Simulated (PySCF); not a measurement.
C4H12F4O2Ti: core ionisation energies

Species: cis-Ti(OMe2)2F4, C₄H₁₂F₄O₂Ti (singlet state).
Structure used (PBE0-D3(BJ)/def2-SVP), in Å, numbered top down from 1:
```xyz
23
C4H12F4O2Ti angstrom
Ti    -0.9975    0.0129   -1.2115
O     -1.0796   -0.0065    1.0459
C     -1.9616   -0.9247    1.6576
C     -0.7800    1.1159    1.8454
H     -2.0610   -1.7783    0.9787
H     -2.9487   -0.4620    1.8268
H     -1.5446   -1.2653    2.6204
H     -1.6956    1.6853    2.0804
H     -0.3024    0.7897    2.7850
H     -0.1012    1.7538    1.2718
F     -0.6411    0.0218   -2.9177
O      1.2299    0.0091   -0.8382
C      2.0092    0.9275   -1.5764
C      1.9414   -1.1359   -0.4231
H      1.3755    1.7973   -1.7795
H      2.3453    0.4774   -2.5257
H      2.8865    1.2386   -0.9845
H      2.3244   -1.6966   -1.2929
H      2.7869   -0.8377    0.2199
H      1.2445   -1.7715    0.1311
F     -2.7397    0.0195   -1.2024
F     -0.6850    1.7450   -0.8749
F     -0.7485   -1.7254   -0.8579
```

Computed with PySCF, delta-SCF UKS SCAN, pcX-2 on the ionised atom (unc-x2c-TZVPall on a metal), pcseg-1 elsewhere, spin-free X2C. These are vertical core ionisation energies against the vacuum level, from separate self-consistent calculations with and without the core hole.

What binding energy does each computed site have?

| atom(s) | bonded to | level | binding energy (eV) | 2p1/2 (eV) | above the level's lowest (eV) | count |
| --- | --- | --- | --- | --- | --- | --- |
| Ti1 | 4 F and 2 O | Ti 2p3/2 | 464.70 | 470.42 | 0.00 | 1 |
| O2/O12 | 2 C and Ti | O 1s | 539.56 | – | 0.00 | 2 |
| C3/C4/C13/C14 | O and 3 H | C 1s | 292.63 | – | 0.00 | 4 |
| F11/F21 | Ti | F 1s | 690.81 | – | +0.41 | 2 |
| F22/F23 | Ti | F 1s | 690.40 | – | 0.00 | 2 |

The listed F 1s values span 0.41 eV, from F22/F23 (bonded to Ti) to F11/F21 (bonded to Ti).

Which photon energy gives electrons from Ti 2p3/2 of Ti1 a kinetic energy of 20 eV, and what is their de Broglie wavelength?

hν = 464.70 + 20 = 484.70 eV, recoil neglected; λ = 12.264 Å/√(E/eV) = 2.74 Å.

What is the longest wavelength that can ionise Ti 2p3/2 of Ti1 vertically?

λ = hc/E = 12398.42 eV Å / 464.70 eV = 26.680 Å.

Topologically equivalent atoms share the value of their first member; where this conformer doesn't relate them by symmetry, their own values could differ. 2p3/2 and 2p1/2 are the ΔSCF energy of one spin-free 2p hole plus the eigenvalues of a spin–orbit and ligand-field matrix of the shell. 2p1/2 minus 2p3/2 (ligand field included): Ti 5.71 eV. Satellites of the metal's 2p lines aren't described. Geometry: PBE0-D3(BJ)/def2-SVP; no solvent, vibrations or thermal averaging. Metal 2p energies of this one-determinant scheme are less reliable than its 1s energies.

Cost: the PySCF run behind this (23 atoms in its input) took 2.1 min on 2 threads of Intel Xeon Platinum 8259CL, with a peak memory of 1.6 GiB. The host was shared with other jobs.
